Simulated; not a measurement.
Values are calculated unless marked as measured or tabulated.
Problem. All-electron atom: Th I in [Rn] 6d2 7s2. Level of theory: scalar-relativistic Kohn-Sham, LDA (Slater exchange, Perdew-Wang correlation), spin-polarised, spherical densities, point nucleus; open shells are filled with parallel spins first (spin-orbit coupling, left out, can overturn this in heavy ions); hard spherical wall at 7 bohr (a radial shooting solver on a logarithmic mesh with Libxc functionals). Some entries of the table are withheld. Estimate them.

orbital,occ.,eigenvalue (eV),<1/r> (bohr^-1)
1s down,1,-109979.8,118.2
1s up,1,-109979.8,118.2
2s up,1,-20393.90,27.83
2s down,1,-20393.87,27.83
2p up,3,-17064.53,23.48
2p down,3,-17064.51,23.48
3s up,1,-5109.846,10.27
3s down,1,-5109.832,10.27
3p up,3,-4180.878,9.040
3p down,3,-4180.863,9.040
3d up,5,-3348.653,8.412
3d down,5,-3348.632,8.412
4s up,1,-1282.715,4.474
4s down,1,-1282.690,4.474
4p up,3,-979.0826,3.952
4p down,3,-979.0575,3.952
4d up,5,-664.8413,3.569
4d down,5,-664.8123,3.569
4f up,7,-328.1557,3.221
4f down,7,-328.1251,3.221
5s up,1,-281.8360,2.000
5s down,1,-281.7578,2.000
5p up,3,-189.0285,1.727
5p down,3,-188.9513,1.727
5d up,5,-89.4693,1.421
5d down,5,-89.3829,1.421
6s up,1,-44.8703,0.8570
6s down,1,-44.5051,0.8608
6p up,3,-22.3646,0.6851
6p down,3,-21.7586,0.6901
7s up,1,-3.5415,0.3386
7s down,1,-2.8587,0.3333
6d up,2,(1),0.4247
6d down,0,(2),0.4221
7p up,0,1.0911,0.2986
7p down,0,1.5940,0.2940
7d up,0,8.6181,0.3274
7d down,0,9.0299,0.3300

Solution. 
(1) 6d up eigenvalue (eV): -2.3217
(2) 6d down eigenvalue (eV): -1.5182

Cost: the calculation behind this took 0.41 s of wall time on one thread (processor not recorded).
